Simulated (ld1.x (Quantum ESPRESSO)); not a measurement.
# Scattering properties, TM potential for curium

Cm (Z = 96), norm-conserving Troullier–Martins (Kleinman–Bylander form), made with ld1.x (Quantum ESPRESSO) 7.5 (PBE, scalar-relativistic). Core [Xe] 4f14 5d10, reference 5f7 6s2 6p6 6d0 7s0 7p0 (charge +3). Waves: 6p (bound): rc 2.50 bohr; 6d (bound, empty): rc 3.50 bohr; 5f (bound): rc 1.35 bohr; 6s (bound): rc 1.50 bohr. Local part: the s channel. Core correction: none.

The phase is arctan(r·u′/u) with u = r·R(r), unwrapped; energies in Ry, scanned from -8 to 5 Ry. A pole is an energy at which the radial function vanishes at the test radius. The pseudo phase is shifted by a multiple of π to meet the all-electron one at the reference energy, and phase errors are pseudo minus all-electron; the curves can meet again beyond the range given. Levels narrower than the energy grid can be missing from the lists of poles. n/a: not evaluated, since a narrow level or a reset projector energy made the automatic matching unsafe.

Task: For each channel, where are the poles, and over which energies does the pseudopotential scatter like the atom?

Result:

| channel | radius (bohr) | reference energy (Ry) | poles, all-electron | poles, pseudo | unbroken range about the reference energy with phases within 0.05 rad | phase error 1 Ry above the reference energy (rad) |
| --- | --- | --- | --- | --- | --- | --- |
| s | 3.78 | -5.89 | -1.06, 3.41 | -1.10, 3.13 | n/a | n/a |
| p | 3.78 | -3.65 | -3.62, 0.08, 4.98 | -3.62, -0.04, 4.26 | below -1.5 | -0.001 |
| d | 3.78 | -1.70 | -1.49, 1.87 | -1.49, 1.72 | below -0.2 | -0.005 |
| f | 3.78 | -2.26 | 0.63, 4.52 | 0.65, 4.70 | n/a | n/a |

Phases in the f channel:

| E (Ry) | all-electron | pseudo |
| --- | --- | --- |
| -8.00 | 1.471 | 1.471 |
| -7.76 | 1.469 | 1.469 |
| -7.52 | 1.468 | 1.468 |
| -7.28 | 1.466 | 1.466 |
| -7.04 | 1.464 | 1.464 |
| -6.80 | 1.461 | 1.461 |
| -6.56 | 1.459 | 1.459 |
| -6.32 | 1.456 | 1.456 |
| -6.08 | 1.454 | 1.454 |
| -5.84 | 1.451 | 1.451 |
| -5.60 | 1.448 | 1.448 |
| -5.36 | 1.445 | 1.445 |
| -5.12 | 1.441 | 1.441 |
| -4.88 | 1.437 | 1.437 |
| -4.64 | 1.433 | 1.433 |
| -4.40 | 1.428 | 1.428 |
| -4.16 | 1.423 | 1.423 |
| -3.92 | 1.417 | 1.417 |
| -3.68 | 1.410 | 1.410 |
| -3.44 | 1.402 | 1.402 |
| -3.20 | 1.393 | 1.393 |
| -2.96 | 1.382 | 1.382 |
| -2.72 | 1.367 | 1.367 |
| -2.48 | 1.344 | 1.344 |
| -2.24 | -1.646 | -1.646 |
| -2.00 | -1.806 | -1.806 |
| -1.76 | -1.843 | -1.842 |
| -1.52 | -1.887 | -1.887 |
| -1.28 | -1.955 | -1.954 |
| -1.04 | -2.073 | -2.071 |
| -0.80 | -2.334 | -2.329 |
| -0.56 | -3.069 | -3.050 |
| -0.32 | -4.032 | -4.017 |
| -0.08 | -4.411 | -4.403 |
| 0.16 | -4.568 | -4.562 |
| 0.40 | -4.655 | -4.650 |
| 0.64 | -4.715 | -4.710 |
| 0.88 | -4.764 | -4.758 |
| 1.12 | -4.810 | -4.803 |
| 1.36 | -4.863 | -4.852 |
| 1.60 | -4.933 | -4.915 |
| 1.84 | -5.048 | -5.013 |
| 2.08 | -5.306 | -5.209 |
| 2.32 | -6.127 | -5.781 |
| 2.56 | -7.166 | -6.935 |
| 2.80 | -7.504 | -7.424 |
| 3.04 | -7.637 | -7.597 |
| 3.28 | -7.708 | -7.683 |
| 3.52 | -7.753 | -7.734 |
| 3.76 | -7.786 | -7.771 |
| 4.00 | -7.811 | -7.798 |
| 4.24 | -7.832 | -7.820 |
| 4.48 | -7.851 | -7.839 |
| 4.72 | -7.869 | -7.856 |
| 4.96 | -7.886 | -7.872 |

Timing: the run behind this took 2.1 s (wall time) on one thread (processor not recorded).
